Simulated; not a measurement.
Input (RPA@PBE/def2-QZVPP):
A basis named .json is the Basis Set Exchange file of that set.

Input:
```yaml
crystal:
  periodic: [false, false, false]
  atoms:
    - {symbol: Te, position_ang: [0.00620358, 0.00389442, 0.11172886]}
    - {symbol: Br, position_ang: [1.26107316, -2.46229674, -0.06754887]}
    - {symbol: Br, position_ang: [-1.27028991, 2.45651075, -0.09844829]}
basis:
  gaussian:
    orbitals: def2-QZVPP.json
hamiltonian:
  xc: pbe
total_charge: -1
magnetization: {spin_polarized: true, initial_magnetization: 1}
correlation: {method: rpa, electrons: outside_noble_gas}
```

Output:

```
Functional definition: PBE
integrals: 0.86 GiB planned
1698 factors; integrals over basis functions are off by at most 1.1e-3 eV
mean field: 1.37 GiB planned
mean field evaluation 1: about -147371.2556 eV, gradient 1.9e1 eV
mean field evaluation 2: about -147371.2526 eV, gradient 1.9e1 eV
mean field evaluation 4: about -147371.5270 eV, gradient 8.6e0 eV
mean field evaluation 8: about -147371.9149 eV, gradient 8.6e-2 eV
mean field evaluation 16: about -147371.9143 eV, gradient 4.6e-4 eV
mean field evaluation 32: about -147368.2830 eV, gradient 1.2e1 eV
mean field evaluation 64: about -147369.4020 eV, gradient 2.1e-4 eV
mean field evaluation 96: about -147369.6530 eV, gradient 2.0e0 eV
mean field evaluation 128: about -147371.8974 eV, gradient 6.1e-1 eV
mean field evaluation 160: about -147371.8928 eV, gradient 2.4e-2 eV
mean field -147371.91433050 eV, -5415.8179593746 hartree, gradient 1.5e-6 eV, S^2 0.752652; 9 other end points of the search recorded, 0 dependent functions left out
37 core orbitals not correlated
reference -147268.00895771 eV, -5411.9995073542 hartree; 11, 10 occupied and 212, 213 virtual orbitals, 1698 factors
Total energy: -147291.79333911 eV, -5412.8735672488 hartree
```
